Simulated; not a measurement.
Program: an electronic-structure code. Geometries: PBE0-D4/def2-TZVP. ΔE: electronic, gas phase. CCSD(T)/CBS adds triple-zeta CCSD(T) − MP2 to the extrapolated MP2 energy (def2 sets, frozen cores). DFT in def2-TZVPP. Elements past krypton have def2 core potentials. For In outer-core shells are correlated without core-valence functions, which leaves a few kJ/mol of doubt a bond. Each species was taken in one conformer, which may not be the lowest.

`N[Si](N)(F)[SiH3]` + `[CH3][In]([OH])[F]` → `[CH3][In]([F])[SiH3]` + `N[Si](N)(O)F`  (redistribution)

`N[Si](N)(F)[SiH3]`:

Cartesian coordinates in Å:
```
N 1.595 0.600 0.859
Si 0.509 -0.023 -0.299
N -0.001 1.288 -1.248
F 1.382 -1.138 -1.062
Si -1.405 -1.143 0.464
H 1.332 1.372 1.449
H 2.267 -0.003 1.304
H 0.654 1.983 -1.571
H -0.821 1.238 -1.829
H -2.123 -0.308 1.467
H -1.036 -2.431 1.112
H -2.355 -1.437 -0.648
```

`[CH3][In]([OH])[F]`:

```xyz
8

C    -1.352   -0.215   -0.132
In    0.677    0.418   -0.146
O     2.362   -0.236    0.646
F     1.145    2.027   -1.147
H    -1.733   -0.200    0.889
H    -1.930    0.467   -0.753
H    -1.425   -1.228   -0.525
H     2.255   -1.034    1.168
```

`[CH3][In]([F])[SiH3]`:

```xyz
10

C     0.900    0.461    2.001
In   -0.318   -0.150    0.355
F    -1.975   -0.944    1.084
Si   -0.445   -0.244   -2.201
H     0.357    1.216    2.572
H     1.067   -0.402    2.647
H     1.857    0.868    1.676
H    -1.640    0.509   -2.665
H     0.765    0.347   -2.833
H    -0.566   -1.661   -2.637
```

`N[Si](N)(O)F`:

```xyz
10

N     0.560   -1.205   -0.816
Si   -0.301    0.046   -0.088
N     0.791    1.219    0.463
O    -1.273   -0.720    0.985
F    -1.282    0.895   -1.032
H     1.346   -1.031   -1.416
H     0.168   -2.124   -0.930
H     0.542    2.193    0.487
H     1.527    0.993    1.109
H    -2.078   -0.267    1.237
```

Task: Is it downhill or uphill in electronic energy at CCSD(T)/CBS, and by how much? (Estimate.)

Result: The calculation gave: Downhill: ΔE = -32.1 kcal/mol.

Task: What do these levels give: PBE-D4, CAM-B3LYP-D4, B2PLYP, HF/def2-SVP, CCSD/def2-TZVPP, MP2/CBS(def2)? (An estimate is asked.)

Result: The calculation gave: PBE-D4 -29.4, CAM-B3LYP-D4 -33.7, B2PLYP -33.1, HF/def2-SVP -38.2, CCSD/def2-TZVPP -34.4, MP2/CBS(def2) -32.7 kcal/mol.

Largest T1 diagnostic among the species: 0.016.

From PBE to PBE0 (25 % exact exchange), in def2-TZVPP and without D4, ΔE moves by −3.2 kcal/mol. In def2-TZVPP, CCSD(T) changes the Hartree–Fock value by +4.5 kcal/mol (the triples alone add +1.3 kcal/mol) and MP2 changes it by +3.9 kcal/mol. Leaving LDA and LC-ωPBE aside and taking each functional with its dispersion term where it has one, the values, not all of them listed here, spread over 7.0 kcal/mol, from BHLYP-D4 to revPBE-D4. LDA lies −3.5 kcal/mol from PBE without D4.

Wall times of runs on species here (8 to 12 atoms): revPBE-D4/def2-TZVPP single point (4 runs), 1.1 to 2.4 s each on 2 to 4 threads; LC-wPBE/def2-TZVPP single point, 2.6 s on 4 threads; PBE0-D4/def2-TZVPP single point (4 runs), 1.6 to 3.2 s each on 2 to 4 threads; B3LYP-D4/def2-TZVPP single point (4 runs), 2.4 to 5 s each on 2 to 4 threads; PBE0-D4/def2-TZVP relaxation (4 runs), 24 to 34 s each on 2 to 4 threads; CCSD(T)/def2-TZVPP single point (4 runs), 65 s to 2.8 min each on 2 to 4 threads. They ran on AMD EPYC 7B13 or Arm Neoverse V1 (where recorded). Some hosts were shared, so the times are rough. The program was a development build.
